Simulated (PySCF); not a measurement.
1,3-dioxetane-2-carbaldehyde (C₃H₄O₃), SMILES O=CC1OCO1.

Coordinates come from a r2SCAN-D4/def2-SVP optimisation. The values are those of a single conformer.

Two levels are set side by side: TDA-PBE/def2-SVPD (PySCF) and TDA-ωB97X/def2-SVPD (PySCF). Vertical, same geometry. The lowest singlet is HOMO→LUMO 99 % with PBE and HOMO→LUMO 75 %, HOMO−1→LUMO 20 % with the other functional; states are paired by order. Differences are taken from unrounded values.

```json
[
 {"quantity": "lowest singlet excitation (eV)", "TDA-ωB97X": "3.95", "TDA-PBE": "3.20", "TDA-PBE minus TDA-ωB97X": "-0.74"},
 {"quantity": "lowest triplet excitation (TDA) (eV)", "TDA-ωB97X": "3.35", "TDA-PBE": "2.70", "TDA-PBE minus TDA-ωB97X": "-0.64"},
 {"quantity": "first bright state (f over 0.05) (eV)", "TDA-ωB97X": "8.51", "TDA-PBE": "6.60", "TDA-PBE minus TDA-ωB97X": "-1.91"},
 {"quantity": "its oscillator strength", "TDA-ωB97X": "0.07", "TDA-PBE": "0.06", "TDA-PBE minus TDA-ωB97X": "-0.01"}
]
```

A lower first singlet is the usual sign of a functional without exact exchange. Differences between two approximate levels are no errors against the true value.

Rough cost on one machine, each run with all the roots and properties that it gave: TDA-ωB97X against TDA-PBE about 4 times.
